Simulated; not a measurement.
The numbers below are computed, except where a source is named.
Charge is removed step by step from the 6p up level of At3+, starting from [Hg] 6p(up 2, down 0). Code: a radial shooting solver on a logarithmic mesh with Libxc functionals. Model: scalar-relativistic Kohn-Sham, r2SCAN, spin-polarised, spherical densities, finite nucleus; meta-GGA in the generalised Kohn-Sham scheme; Fermi nuclear charge, rms radius 5.5391 fm.

removed (e)  E - E(0) (eV)  eigenvalue (eV)  E minus straight line (eV)
0                    0.000          -33.467                       0.000
0.25                 8.647          -35.745                      -0.857
0.5                 17.865          -38.031                      -1.143
0.75                27.654          -40.322                      -0.858
1                   38.015          -42.608                       0.000

Removing the whole electron costs 38.015 eV by Delta-SCF, against 33.467 eV from minus the eigenvalue at the starting occupation. Slater's transition state (half an electron removed) gives 38.031 eV. Integrating minus the eigenvalue over the occupation (Janak's theorem) gives 38.034 eV. In this scalar-relativistic scheme the density is built from large components alone, so the theorem holds only approximately. The mean slope of the eigenvalue, de/dn, is 9.14 eV per electron. Ionisation energy of At3+ in the NIST Atomic Spectra Database: 39.650 eV (semi-empirical).

Beside tabulated values, note that scalar-relativistic runs lack spin-orbit coupling.

Run times: 5 timed runs behind this took 0.3 to 0.38 s of wall time each (median 0.37 s), on one thread (processor not recorded).
